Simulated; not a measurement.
C$_{2}$H$_{3}$BO$_{2}$, SMILES `O=C1CBO1`. Charge 0, multiplicity 1.

```xyz
8

O     2.036   -0.769   -0.380
C     0.931   -0.369   -0.312
C    -0.044    0.111    0.750
B    -0.938    0.263   -0.541
O     0.049   -0.194   -1.399
H    -0.299   -0.654    1.485
H     0.289    1.007    1.274
H    -2.023    0.605   -0.878
```

(1) List the harmonic frequencies (cm⁻¹, unscaled) at PBE0-D4/def2-TZVP. (Best estimate.)

(2) Is this a minimum?

(3) Give the ideal-gas thermochemistry at 298.15 K and 1 bar (rigid rotor, harmonic oscillator; point group Cs, symmetry number 1).

(4) And at 400, 500, 600, 800 and 1000 K?

## Answers

(1) The calculation gave: 141, 486, 508, 674, 730, 827, 901, 966, 970, 1079, 1092, 1169, 1312, 1400, 1963, 2719, 3101, 3152.

(2) Yes, all 18 modes are real.

(3) Zero-point energy 138.7 kJ/mol; H(298) − E = 152.9 kJ/mol; entropy 287.4 J/(mol·K), of which translation 161.8, rotation 102.6, vibration 23.0; G(298) − E = 67.2 kJ/mol.

(4) 
```tsv
T (K)	H − E (kJ/mol)	S (J/mol/K)	G − E (kJ/mol)
400	161.1	311.0	36.8
500	170.9	332.7	4.6
600	182.0	352.8	-29.7
800	207.1	388.8	-104.0
1000	235.0	419.9	-184.9
```

Wall-clock times of runs on this molecule (8 atoms): PBE0-D4/def2-TZVP relaxation, 30 s; PBE0-D4/def2-TZVP vibrational analysis, 1.8 min. They ran on 2 threads of Arm Neoverse V2. The hosts were shared with other jobs. The program was a development build.
